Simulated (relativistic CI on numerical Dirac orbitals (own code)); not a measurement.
# Electric-dipole transitions in Es⁹⁷⁺

Computed by Dirac-Coulomb-Breit CI, KLI orbitals optimised for each configuration, model QED (radiative potential, 1s self-energy scaled to tabulated hydrogen-like ionisation energies), unscaled Slater integrals (own radial code, finite nucleus).

CI space: 1s², 1s2s, 1s2p, 1s3s, 1s3p, 1s3d, 1s4s, 1s4p, 1s4d, 1s4f, 1s5s, 1s5p, 1s5d, 1s5f, 1s5g, 1s6s, 1s6p, 1s6d, 2s². Levels of other configurations are missing.

```
λ vac (Å)           Lower           Upper   A (s⁻¹)  E lower (10³ cm⁻¹)  E upper (10³ cm⁻¹)
   0.1028     1s² ¹S0 [1]   1s2p ¹P°1 [7]  6.59e+16                   0              972649
   0.1085     1s² ¹S0 [1]   1s2p ³P°1 [3]  4.10e+16                   0              921259
   0.3924   1s2p ³P°1 [3]   1s4d ³D2 [23]  2.28e+15              921259             1176110
   0.4864   1s2p ³P°2 [6]   1s4d ³D3 [27]  1.91e+15              972091             1177675
   0.4946    1s2s ³S1 [2]  1s3p ³P°2 [12]  1.37e+15              920101             1122264
   0.4974   1s2p ³P°1 [3]   1s3d ³D2 [13]  6.12e+15              921259             1122320
   0.5003   1s2p ³P°0 [4]   1s3d ³D1 [14]  4.06e+15              922517             1122403
   0.5348    1s2s ³S1 [2]   1s3p ³P°1 [9]  2.15e+15              920101             1107095
   0.6498   1s2p ³P°2 [6]   1s3d ³D3 [16]  5.83e+15              972091             1125989
   0.6519   1s2p ¹P°1 [7]   1s3d ¹D2 [17]  5.24e+15              972649             1126039
   1.2566  1s3p ³P°2 [12]   1s5d ³D3 [41]  3.20e+14             1122264             1201842
   1.2575   1s3d ³D2 [13]  1s5f ³F°3 [40]  4.35e+14             1122320             1201842
   1.3118   1s3d ³D3 [16]  1s5f ³F°4 [45]  4.20e+14             1125989             1202220
   1.3126   1s3d ¹D2 [17]  1s5f ¹F°3 [47]  4.00e+14             1126039             1202226
   1.4490   1s3p ³P°1 [9]   1s4d ³D2 [23]  4.50e+14             1107095             1176110
   1.8047  1s3p ³P°2 [12]   1s4d ³D3 [27]  6.36e+14             1122264             1177675
   1.8065   1s3d ³D2 [13]  1s4f ³F°3 [26]  1.26e+15             1122320             1177674
   1.8088   1s3d ³D1 [14]  1s4f ³F°2 [28]  1.14e+15             1122403             1177689
   1.8098  1s3p ¹P°1 [15]   1s4d ¹D2 [29]  5.73e+14             1122443             1177697
   1.9076   1s3d ³D3 [16]  1s4f ³F°4 [30]  1.26e+15             1125989             1178409
   1.9091   1s3d ¹D2 [17]  1s4f ¹F°3 [31]  1.20e+15             1126039             1178420
   1.9234    1s2s ³S1 [2]   1s2p ³P°2 [6]  2.07e+14              920101              972091
   2.1091  1s3p ³P°2 [12]   1s4s ³S1 [18]  2.71e+14             1122264             1169679
   3.8825  1s4p ³P°2 [22]   1s5d ³D3 [41]  1.29e+14             1176085             1201842
   3.8863   1s4d ³D2 [23]  1s5f ³F°3 [40]  2.26e+14             1176110             1201842
   3.8905   1s4d ³D1 [24]  1s5f ³F°2 [42]  2.04e+14             1176146             1201849
   3.8923  1s4p ¹P°1 [25]   1s5d ¹D2 [43]  1.17e+14             1176162             1201854
   4.0740  1s4f ³F°3 [26]   1s5g ³G4 [44]  3.89e+14             1177674             1202220
   4.0740   1s4d ³D3 [27]  1s5f ³F°4 [45]  2.38e+14             1177675             1202220
   4.0757  1s4f ³F°2 [28]   1s5g ³G3 [46]  3.70e+14             1177689             1202224
   4.0768   1s4d ¹D2 [29]  1s5f ¹F°3 [47]  2.27e+14             1177697             1202226
   4.1610  1s4f ³F°4 [30]   1s5g ³G5 [48]  3.91e+14             1178409             1202442
   4.1622  1s4f ¹F°3 [31]   1s5g ¹G4 [49]  3.80e+14             1178420             1202445
   4.6055  1s4p ³P°2 [22]   1s5s ³S1 [32]  8.89e+13             1176085             1197799
   6.4747    1s3s ³S1 [8]  1s3p ³P°2 [12]  3.38e+13             1106820             1122264
   6.5683   1s3p ³P°1 [9]   1s3d ³D2 [13]  2.23e+13             1107095             1122320
   7.1545  1s5p ³P°2 [36]   1s6d ³D3 [58]  3.79e+13             1201027             1215004
   7.1712  1s5p ¹P°1 [39]   1s6d ¹D2 [59]  3.44e+13             1201066             1215011
   8.5750  1s5p ³P°2 [36]   1s6s ³S1 [50]  3.51e+13             1201027             1212689
   15.610   1s4s ³S1 [18]  1s4p ³P°2 [22]  8.26e+12             1169679             1176085
   15.807  1s4p ³P°1 [19]   1s4d ³D2 [23]  6.85e+12             1169784             1176110
   30.975   1s5s ³S1 [32]  1s5p ³P°2 [36]  2.70e+12             1197799             1201027
   31.342  1s5p ³P°1 [33]   1s5d ³D2 [37]  2.42e+12             1197850             1201040
   54.218   1s6s ³S1 [50]  1s6p ³P°2 [54]  1.07e+12             1212689             1214533
   54.835  1s6p ³P°1 [51]   1s6d ³D2 [55]  9.93e+11             1212717             1214541
```

Terms are leading LS components. Brackets give the number of a level in order of energy, since labels repeat. The list gives strong lines, with weight on those to low levels, without lines whose two gauges differ by over a factor of 2.5, among the lowest 59 of 60 levels, so that lines to higher ones, which can be the strongest, are missing. Levels whose partners in the same complex of configurations lie outside the list can be far off, and so can their lines. Rates are taken at the computed energies, electric ones in the length gauge.

At this charge energies of transitions that change n are usually good to better than 1 %, and those within a shell (Δn = 0) to a few per cent.

LS names give the leading component of a level, which can be under half, so a name can repeat, a term be missing and a line seem to break the LS rules.

Run time: a run of the calculation behind this needed 2.2 s (wall time) on one thread (processor not recorded).
